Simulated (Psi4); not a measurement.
C₆H₈, charge -1, doublet, at a GFN2-xTB geometry (a state made from the parent by changing its charge; the spin is typed, not shown lowest) (a gas-phase anion, which may not be bound at this level). Base run: PBE0/6-31G (Psi4).

The Psi4 input:
```
memory 2 GB

molecule {
-1 2
C     0.31305079   -1.35259157    0.31396263
C     1.36875944   -0.49245493    0.04198514
C     1.15090488    0.86022518   -0.23066779
C    -0.13364746    1.37877729   -0.32739707
C    -1.29384426    0.43461913   -0.36969396
C    -1.04856313   -0.77651695    0.54510289
H     0.47918518   -2.39466487    0.57136678
H     2.38519396   -0.88725625    0.01728473
H     2.00543696    1.52811281   -0.34607292
H    -0.30999131    2.41936041   -0.58403670
H    -1.46835690    0.05024113   -1.39758733
H    -2.22683742    0.94376924   -0.07219522
H    -1.83130717   -1.53609609    0.37608549
H    -1.17328481   -0.43581520    1.59540414
}

set {
  basis 6-31g
  reference uks
}

energy('pbe0')
print_variables()
```

Each row names what was changed in the base input (with any setting that the change needs).

```
change                          ΔE vs base (µEh)  SCF cycles  grid points  basis functions
------------------------------  ----------------  ----------  -----------  ---------------
base                                         0.0           9       294574               70
scf_type = mem_df                            0.0           9       294574               70
basis_guess = true                           0.0           7       294573               70
dft_spherical_points = 590                   7.2           9       574826               70
e_convergence = 1e-8                         0.0          10       294574               70
dft_radial_points = 150                      0.0           9       584165               70
dft_nuclear_scheme = stratmann               0.5           9       272178               70
scf_type = direct                          -29.8          11       294574               70
guess = gwh                                  0.0          11       294574               70
diis_max_vecs = 15                           0.0           9       294574               70
dft_spherical_points = 110                   128           9       107436               70
d_convergence = 1e-10                        0.0          15       294574               70
guess = core                                 0.0          12       294574               70
```

Open shells are given as the SCF converged; they aren't shown to be the lowest states, and a large step between rows can be another state.

A gas-phase anion may not be bound at this level; its values then depend on the basis.
